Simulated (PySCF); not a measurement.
PySCF input:

```python
from pyscf import gto, scf, dft

mol = gto.M(
    atom='''
    Si    0.12238160   -0.03851117   -0.02483464
    O     1.53146133   -0.48192189   -0.31077621
    F    -0.69871585   -0.24613641    1.29774620
    F    -0.85295447    0.73441769   -0.98286902
    ''',
    basis='def2-tzvpd',
    charge=0,
    spin=0,
    verbose=4,
)

mf = dft.RKS(mol, xc='mn15').density_fit(auxbasis='def2-universal-jkfit')
mf.grids.level = 4
mf.conv_tol = 1e-9
mf.max_cycle = 100
mf.max_memory = 1500
mf.kernel()
if not mf.converged:
    mf = mf.newton()
    mf.kernel(mf.make_rdm1())
mf.analyze()
```

Problem. Which total energy does the run end on?

Solution. -564.33836 Eh (MN15/def2-TZVPD).
